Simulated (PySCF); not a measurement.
A mixed set of molecules. Computed, not measured: TDDFT wB97X-D/def2-SVPD, vertical, gas phase, core orbitals frozen in the response in PySCF 2.14.0, density-fitted response routines. Geometries: GFN2-xTB; one conformer of each isolated species. Triplets are in the Tamm–Dancoff approximation. 'Strongest' means the level of largest summed f among the lowest 8 singlets; it needn't be the same kind of state in each.

Task: Rank by computed lowest singlet excitation energy, lowest first.
A. `C=C/C(F)=C(/C)C(=O)Cl`
B. `C#CP1(=O)C=CCC=C1`
C. `CC1=C[P@H](=S)C=C1[SiH3]`
D. `CCN[SiH2]CC`
E. `C[S@@](=O)c1ccon1`
F. `F[SiH2]N1CC[C@@H](F)C1`

Result: C (3.50 eV), A (4.35 eV), E (5.47 eV), B (5.84 eV), F (6.03 eV), D (6.24 eV).

```csv
SMILES,S1 (eV),T1 (eV),α (au),f (S1),strongest (eV),HOMO (eV),S1 mainly
CC1=C[P@H](=S)C=C1[SiH3],3.50,2.67,129.9,0.001,6.31,-8.31,H→L (97%)
C=C/C(F)=C(/C)C(=O)Cl,4.35,2.65,100.0,0.000,4.64,-9.24,H-1→L (86%)
C[S@@](=O)c1ccon1,5.47,4.28,78.3,0.041,6.47,-9.08,H→L (85%)
C#CP1(=O)C=CCC=C1,5.84,4.31,97.7,0.004,6.68,-9.76,H→L (73%)
F[SiH2]N1CC[C@@H](F)C1,6.03,5.77,76.7,0.024,8.14,-8.70,H→L (95%)
CCN[SiH2]CC,6.24,6.04,84.0,0.006,7.48,-8.49,H→L (83%)
```

H and L stand for HOMO and LUMO.

Mean S1 by what the SMILES shows (count): single bonds only 6.13 eV (2); a double or triple bond but no aromatic ring 4.57 eV (3).

- `CC1=C[P@H](=S)C=C1[SiH3]`: Löwdin shares by element: HOMO sulfur 67%, carbon 13% or more, phosphorus 12%; LUMO carbon 68% or more (atoms not listed hold the other 32%).
- `C=C/C(F)=C(/C)C(=O)Cl`: Löwdin shares by element: HOMO carbon 70% or more (atoms not listed hold the other 30%); LUMO carbon 50% or more, oxygen 13% (atoms not listed hold the other 37%).
- `C[S@@](=O)c1ccon1`: Löwdin shares by element: HOMO oxygen 48% or more, sulfur 30%, carbon 14% or more; LUMO carbon 35% or more, nitrogen 23%, oxygen 16% or more (atoms not listed hold the other 26%).
- `C#CP1(=O)C=CCC=C1`: Löwdin shares by element: HOMO oxygen 52%, carbon 19% or more, phosphorus 14% (atoms not listed hold the other 15%); LUMO carbon 57% or more (atoms not listed hold the other 43%).
- `F[SiH2]N1CC[C@@H](F)C1`: Löwdin shares by element: HOMO nitrogen 54%, carbon 17% or more, silicon 8% (atoms not listed hold the other 21%); LUMO silicon 36%, hydrogen 25% or more, fluorine 10% or more (atoms not listed hold the other 29%).
- `CCN[SiH2]CC`: Löwdin shares by element: HOMO nitrogen 56%, carbon 16% or more, silicon 10% (atoms not listed hold the other 18%); LUMO carbon 26% or more, silicon 16%, hydrogen 7% or more (atoms not listed hold the other 52%).

Cost: 6 timed runs behind this (TDDFT wB97X-D/def2-SVPD; inputs of 13 to 19 atoms) took 33 s to 2.3 min of wall time each (median 54 s), on one thread of Arm Neoverse V1 or Intel Xeon 6975P-C (where recorded). Some hosts were shared with other jobs.
